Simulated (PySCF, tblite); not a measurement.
Isomers of C7H13PS, one GFN2-xTB conformer each. Single-point energies are computed at PBE0/pcSseg-1 (PySCF, gas phase, no added dispersion term), electronic only.

Question: Rank them by PBE0/pcSseg-1 energy, lowest first (kJ/mol).
A. `[CH2:1]=[CH:2][C@@H:3]1[C@@H:4]([CH3:5])[CH2:6][P@@:7]1([CH3:8])=[S:9]` with C1–C2–C3–C4 -150°, C2–C3–C4–C5 97°, C3–C4–C6–P7 18°, C4–C6–P7–C8 89°, C2–C3–P7–C6 137°
B. `[CH:1]#[C:2][CH2:3][P:4]([CH2:5][CH3:6])[CH2:7][S:8][CH3:9]` with C2–C3–P4–C5 52°, C3–P4–C5–C6 -178°, C3–P4–C7–S8 -177°, P4–C7–S8–C9 64°
C. `[CH3:1][C:2]1=[C:3]([CH3:4])[P@@:5]([CH3:6])(=[S:7])[CH2:8][CH2:9]1` with C2–C3–P5–C6 98°, C3–P5–C8–C9 18°, P5–C8–C9–C2 -22°, C1–C2–C9–C8 -165°

Answer: C (0.0), A (93.1), B (297.6).

As drawn, the lowest has a C=C bond outside aromatic rings, which the highest lacks; the highest has a C≡C bond, which the lowest lacks. GFN2-xTB itself gives, in the same order: 0.0, 92.2, 301.0. Both levels put the same isomer lowest; measured from each level's own lowest isomer, the values differ by up to 3.4 kJ/mol (C#CCP(CC)CSC: 301.0 against 297.6).

Q: Which frontier levels, dipoles and rotational constants go with these structures?

A: 
```json
{"SMILES": "CC1=C(C)[P@@](C)(=S)CC1", "HOMO (eV, PBE0/pcSseg-1)": "-6.21", "LUMO (eV)": "-0.30", "dipole (D)": "5.42", "A, B, C (MHz)": "1783, 893.4, 769.9"}
{"SMILES": "C=C[C@@H]1[C@@H](C)C[P@@]1(C)=S", "HOMO (eV, PBE0/pcSseg-1)": "-6.33", "LUMO (eV)": "-0.36", "dipole (D)": "4.68", "A, B, C (MHz)": "1370, 939.6, 744.3"}
{"SMILES": "C#CCP(CC)CSC", "HOMO (eV, PBE0/pcSseg-1)": "-6.23", "LUMO (eV)": "0.44", "dipole (D)": "1.08", "A, B, C (MHz)": "1547, 747.1, 650.9"}
```

Q: What happens when harmonic zero-point energies from GFN2-xTB frequencies are added?

A: 
| SMILES | ZPE (kJ/mol) | electronic (kJ/mol) | with ZPE (kJ/mol) |
| --- | --- | --- | --- |
| CC1=C(C)[P@@](C)(=S)CC1 | 474.1 | 0.0 | 0.0 |
| C=C[C@@H]1[C@@H](C)C[P@@]1(C)=S | 473.1 | 93.1 | 92.1 |
| C#CCP(CC)CSC | 462.3 | 297.6 | 285.8 |

The zero-point energies span 11.8 kJ/mol. The order is unchanged.

Wall time of the runs with 22 atoms in the input, where recorded: PBE0/pcSseg-1 NMR shielding in PySCF (3 runs), 90 s to 2.4 min each. They ran on one thread of Arm Neoverse N1 (where recorded). Some hosts were shared, so the times are rough.
